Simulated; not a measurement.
Al3+, 10 electrons, occupied as [He] 2s1 2p6 3d1 (not the ground configuration).

All-electron calculation, scalar-relativistic Kohn-Sham, B86b exchange with PBE correlation, spin-unpolarised, spherical densities, finite nucleus; Fermi nuclear charge, rms radius 3.061 fm. Program: a radial shooting solver on a logarithmic mesh with Libxc functionals.

Energy parts (eV):
part                      energy
total                  -6419.946
kinetic                 6433.497
electron-nucleus      -14861.782
Hartree                 2467.206
exchange-correlation    -458.868

Orbitals (lengths in bohr, moments of r in powers of bohr; r(max) is where P^2 peaks):
orbital,occ.,eigenvalue (eV),<r>,<r^4>,<r^2>,r(max)
1s,2,-1576.069,0.1201,0.0009777,0.01942,0.07829
2s,1,-162.5900,0.6063,0.3495,0.4379,0.4890
2p,6,-124.6910,0.5707,0.3606,0.4080,0.4178
3s,0,-39.0912,1.914,26.88,4.180,1.692
3p,0,-31.2195,2.101,40.86,5.086,1.852
3d,1,-21.2051,2.416,78.66,6.804,2.060

The highest occupied level is 3d at -21.205 eV. The configuration is held as typed, so some empty levels lie below it. The density falls to 0.001 e/bohr^3 at r = 3.58 bohr. Summed over all electrons, <r^2> = 9.729 bohr^2, which gives a Langevin (diamagnetic) susceptibility term of -7.71 x 10^-6 cm^3/mol. The electron density at the nucleus is 1458 e/bohr^3 (large components only).

Timing: the run behind this took 0.06 s on one thread (processor not recorded).
